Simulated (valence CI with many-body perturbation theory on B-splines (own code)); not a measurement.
Results of a calculation; reference values are marked as such.
# Ladder of approximations for Fl¹⁰⁹⁺

Method: relativistic CI+MBPT: three valence electrons over a frozen Dirac-Fock core [He], a basis of 11 s, 11 p, 9 d, 7 f, 5 g, 2 h, 1 i functions for each j, with the one-electron correlation potential Σ1 (screened to all orders), the two-electron term Σ2, the three-electron term Σ3, Breit, model QED; selected single and double excitations, second order for the rest (own B-spline code, finite nucleus).

No measured spectrum was set against this ion. As an estimate, large intervals hold to a few tenths of a per cent, small ones and those within an open d or f shell to about a per cent. The start configuration was taken from a lighter ion of the sequence.

Each rung adds one term. CI alone is the Dirac-Coulomb CI over the frozen core; QED comes last and gives the full result, which names the levels. Energies are above (2s^2 2p1/2) J=1/2 on the same rung, in × 10³ cm⁻¹.

Levels are named by their leading jj configuration (3d3/2^4 stands for four electrons in 3d with j = 3/2), which in mixed levels can hold well under half, so a name can repeat and another be missing. Letters in brackets count levels of one name in rising energy.

```csv
Level,CI alone,+ Σ1,+ Σ2,+ Σ3,+ Breit,Full
(2s 2p1/2^2) J=1/2,3658.6,3649.4,3642.7,3642.1,4598.1,3907.7
(2s^2 2p3/2) J=3/2,103409,103418,103418,103416,102269,102184
(2s 2p1/2 2p3/2) J=3/2 [a],105603,105603,105600,105599,105227,104466
(2s 2p1/2 2p3/2) J=5/2,106277,106277,106273,106272,105481,104721
(2s 2p1/2 2p3/2) J=3/2 [b],107304,107304,107299,107297,106771,106010
(2s 2p1/2 2p3/2) J=1/2,107213,107213,107207,107205,106829,106069
(2p1/2^2 2p3/2) J=3/2,110895,110886,110875,110872,111359,109926
(2s 2p3/2^2) J=5/2,209565,209575,209572,209570,207818,206988
(2s 2p3/2^2) J=1/2,210911,210921,210917,210915,209539,208707
(2s 2p3/2^2) J=3/2,211117,211127,211122,211119,209567,208736
(2p1/2 2p3/2^2) J=3/2,213567,213568,213561,213559,212747,211221
(2p1/2 2p3/2^2) J=5/2,213954,213954,213947,213945,212816,211290
(2p1/2 2p3/2^2) J=1/2,214528,214529,214522,214520,213814,212287
(2s^2 3s) J=1/2,265637,265648,265647,265645,264386,264380
(2s^2 3p1/2) J=1/2,266753,266761,266760,266757,265729,265496
(2s 2p1/2 3s) J=1/2 [a],267683,267685,267683,267681,267180,266511
(2s 2p1/2 3s) J=3/2,268168,268170,268167,268165,267401,266728
(2s 2p1/2 3p1/2) J=1/2 [a],268521,268520,268518,268516,268243,267359
(2s 2p1/2 3s) J=1/2 [b],268750,268752,268750,268748,268120,267455
(2s 2p1/2 3p1/2) J=3/2,269036,269036,269032,269030,268434,267551
(2s 2p1/2 3p1/2) J=1/2 [b],269888,269888,269882,269880,269532,268652
(2p1/2^2 3s) J=1/2,272068,272061,272052,272049,272464,271122
(2p1/2^2 3p1/2) J=1/2,272773,272763,272753,272751,273370,271822
(2s^2 3p3/2) J=3/2,297291,297302,297301,297298,295932,295716
(2s^2 3d3/2) J=3/2,298118,298129,298128,298126,296704,296440
(2s 2p1/2 3p3/2) J=3/2 [a],299273,299275,299273,299271,298707,297820
(2s 2p1/2 3p3/2) J=5/2,299823,299825,299821,299819,298945,298059
(2s 2p1/2 3p3/2) J=3/2 [b],299881,299883,299879,299877,299067,298183
(2s 2p1/2 3p3/2) J=1/2,299893,299895,299891,299889,299116,298230
(2s 2p1/2 3d3/2) J=3/2 [a],299945,299947,299945,299943,299372,298442
(2s 2p1/2 3d3/2) J=5/2,300495,300497,300494,300492,299614,298684
```

(1) How does the ionisation energy move along the ladder, and which term matters most?

## Answers

(1) CI alone 56383, + Σ1 56384, + Σ2 56384, + Σ3 56384, + Breit 56203, + QED 56170 eV. The largest step is Breit, -182 eV.

Time and hardware: the run behind this needed 1.8 min on one thread of Arm Neoverse V1. The host was shared with other jobs.
